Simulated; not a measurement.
CH2Cl3Ta⁺, that is Ta(CH2)Cl3 with one electron fewer. Total charge 1; doublet. Geometry r2SCAN-D4/def2-SVP, that of the neutral singlet; atoms count from 1.

```xyz
7

Ta    0.117   -0.693   -0.178
C    -0.039    1.141    0.332
H     0.082    1.971   -0.384
H    -0.333    1.456    1.346
Cl    0.633   -1.836    1.742
Cl    1.540   -0.726   -1.976
Cl   -1.999   -1.313   -0.881
```

In the def2 sets Ta takes a core potential; there is no spin–orbit coupling.

Q: Estimate the Mulliken populations from the PBE0/def2-TZVP orbitals of the program.

A: 
| atom | charge (e) | spin (α − β) | d electrons |
| --- | --- | --- | --- |
| Ta1 | 1.16 | 0.15 | 2.80 |
| C2 | -0.32 | 0.77 | – |
| H3 | 0.25 | -0.03 | – |
| H4 | 0.25 | -0.03 | – |
| Cl5 | -0.12 | 0.02 | – |
| Cl6 | -0.12 | 0.02 | – |
| Cl7 | -0.11 | 0.10 | – |
Mulliken values depend strongly on the basis.

Q: Where does the spin sit?

A: Summed by element: Ta 0.15, C 0.77, H -0.05, Cl 0.14, of 1 unpaired in all. Largest on single atoms: C2 0.77, Ta1 0.15, Cl7 0.10.

Q: And the Mayer bond orders between heavy atoms (over 0.3)?

A: Ta1–C2 1.37 (1.91 Å); Ta1–Cl5 1.38 (2.29 Å); Ta1–Cl6 1.38 (2.29 Å); Ta1–Cl7 1.36 (2.32 Å).
